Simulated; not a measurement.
Polarisabilities and homonuclear dispersion coefficients (atomic units). Level of theory: scalar-relativistic Kohn-Sham, LDA (Slater exchange, Perdew-Wang correlation), spin-polarised, spherical densities, finite nucleus; open shells are filled with parallel spins first (spin-orbit coupling, left out, can overturn this in heavy ions); Fermi nuclear charge, rms radius of each element as measured or else 0.836 A^(1/3) + 0.57 fm (a radial shooting solver on a logarithmic mesh with Libxc functionals). Response by self-consistent Sternheimer equations with the Hartree and adiabatic LDA kernel, the relativistic mass of each level held fixed and spin-orbit coupling left out. For heavy and open-shell atoms this level of theory can miss by tens of per cent. "Uncoupled" leaves out the induced potential. Quadrupole and octupole values are given only where no p, d or f shell is open.

| species | configuration | alpha1 (bohr^3) | alpha1, uncoupled | alpha2 (bohr^5) | alpha3 (bohr^7) | C6 | C8 | recommended alpha1 |
|---|---|---|---|---|---|---|---|---|
| No+ | [Rn] 5f14 7s1 | 41.62 | 66.13 | 549.5 | 5664 | 341.7 | 18590 | - |
| Pt+ | [Xe] 4f14 5d9 | 16.13 | 27.78 | - | - | 121.6 | - | - |
| Mo | [Kr] 4d5 5s1 | 71.31 | 124.1 | - | - | 742.2 | - | 87 +/- 6 |
| Re3+ | [Xe] 4f14 5d4 | 7.460 | 10.86 | - | - | 40.64 | - | - |
| Cf+ | [Rn] 5f10 7s1 | 49.11 | 84.43 | - | - | 438.5 | - | - |
| Fm3+ | [Rn] 5f11 | 6.892 | 15.17 | - | - | 48.50 | - | - |
| S3+ | [Ne] 3s2 3p1 | 5.228 | 8.858 | - | - | 13.74 | - | - |
| Dy2+ | [Xe] 4f10 | 9.250 | 23.29 | - | - | 46.05 | - | - |
| Sn+ | [Kr] 4d10 5s2 5p1 | 25.99 | 43.76 | - | - | 199.0 | - | - |

Recommended values: Schwerdtfeger and Nagle, table of static dipole polarisabilities (2023 update), measured or computed.

Run times: 9 timed runs behind this took 0.75 to 8.8 s of wall time each (median 2.8 s), on one thread (processor not recorded).
